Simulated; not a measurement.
Al4+, 9 electrons, occupied as [He] 2s1 2p5 3p1 (not the ground configuration). Calculated with a radial shooting solver on a logarithmic mesh with Libxc functionals: scalar-relativistic Kohn-Sham, PBE, spin-polarised, spherical densities, finite nucleus; open shells are filled with parallel spins first; Fermi nuclear charge, rms radius 3.061 fm.

Normalised radial functions P(r) = r R(r), r in bohr:

r	1s up	2p down
0.01385	1.0606	0.0135
0.01747	1.2749	0.0209
0.02221	1.5225	0.0326
0.02801	1.7793	0.0499
0.03533	2.0394	0.0756
0.04455	2.2815	0.1133
0.05618	2.4756	0.1674
0.07085	2.5857	0.2431
0.08936	2.5749	0.3454
0.1136	2.4078	0.4832
0.1433	2.0916	0.6468
0.1807	1.6553	0.8324
0.2278	1.1669	1.0220
0.2873	0.7127	1.1860
0.3624	0.3640	1.2867
0.457	0.1487	1.2872
0.5809	0.0439	1.1627
0.7326	0.0094	0.9360
0.9239	0.0013	0.6543
1.165	0.0001	0.3852
1.469	0.0000	0.1834
1.853	0.0000	0.0665
2.337	0.0000	0.0171
2.971	0.0000	0.0027
3.747	0.0000	0.0003
4.725	0.0000	0.0000
5.959	0.0000	0.0000

1s up: eigenvalue -1618.9 eV, 0 radial nodes, <r> = 0.120 bohr, 90 % of the charge inside 0.215 bohr. 2p down: eigenvalue -153.23 eV, 0 radial nodes, <r> = 0.549 bohr, 90 % of the charge inside 0.912 bohr.

Time and hardware: the calculation behind this took 0.14 s of wall time on one thread (processor not recorded).
